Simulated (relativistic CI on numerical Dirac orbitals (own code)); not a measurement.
## Es⁸²⁺: sensitivity of the levels to the model

Base calculation: Dirac-Coulomb-Breit CI, KLI orbitals optimised for each configuration, model QED (radiative potential, 1s self-energy scaled to tabulated hydrogen-like ionisation energies), unscaled Slater integrals.

Configurations in the expansion (outside the closed core [Ne]): 3s²3p⁵, 3s²3p⁴3d, 3s3p⁶, 3s3p⁵3d, 3s3p⁴3d², 3p⁶3d, 3s²3p³3d4p, 3s²3p⁴4s, 3s3p⁴3d4s, 3s²3p⁴4p, 3p⁶4s, 3s²3p⁴4d, 3s²3p³3d4s, 3s²3p²3d²4s, 3s3p³3d²4s, 3s²3p²3d4s², 3s²3p²3d4s4p, 3s²3p²3d4s4d. Double excitations out of closed p, d and f shells are left out; levels of such configurations are missing from the list, as are those of other unlisted configurations, and high levels can miss mixing partners.

Variants: (1) configuration mixing switched off; (2) Breit term removed. Shifts of the energy above 3s²3p⁵ ²P°3/2, in eV, for the lowest level and the first level of each name with at least 55 % of one term (blank where a level changes its place among those of its configuration and J or its character, or is not in the variant):

```
         Level     Base    Δ(1)    Δ(2)
 3s²3p⁵ ²P°3/2     0.00    0.00    0.00
3s²3p⁴3d ⁴F9/2   647.89   +0.58  +11.52
3s²3p⁴3d ²P1/2   662.35   +3.29   +9.19
3s²3p⁴3d ²D5/2   691.85   +1.05   +8.48
 3s²3p⁵ ²P°1/2  1492.94   +1.52  +14.16
   3s3p⁶ ²S1/2  1793.79  +48.24   +7.16
3s²3p⁴3d ⁴D1/2  1818.88   -2.57  +16.16
3s²3p⁴3d ²G7/2  1840.80   +1.46  +21.07
3s²3p⁴3d ²G9/2  2144.31   +1.74  +27.06
3s3p⁵3d ⁴P°1/2  2144.77   -1.72   +4.11
3s3p⁵3d ²P°1/2  2217.91   -3.11   +4.60
3s3p⁵3d ²F°5/2  2219.39   -1.71   +6.08
3s3p⁵3d ²D°3/2  2224.72   -1.74   +5.06
3s3p⁵3d ⁴F°9/2  2451.44   -1.73  +13.85
3s3p⁵3d ⁴D°7/2  2480.44   -1.71  +12.11
3s3p⁴3d² ⁴F3/2  2544.54   -2.00   +6.93
3s3p⁵3d ²P°3/2  2559.74   -2.60  +11.13
```

At this charge energies of transitions that change n are usually good to better than 1 %, and those within a shell (Δn = 0) to a few per cent.

Ionisation energy from the two ground configurations alone: base 11741.7 eV; Breit term removed 11758.6 eV. The NIST ASD value (theoretical) is 11740 eV.

LS names give the leading component of a level, which can be under half, so a name can repeat, a term be missing and a line seem to break the LS rules.

Timing: 3 timed runs behind this took 1.6 to 2.1 s of wall time each, on one thread of Arm Neoverse N1. The hosts were shared, so the times are rough.
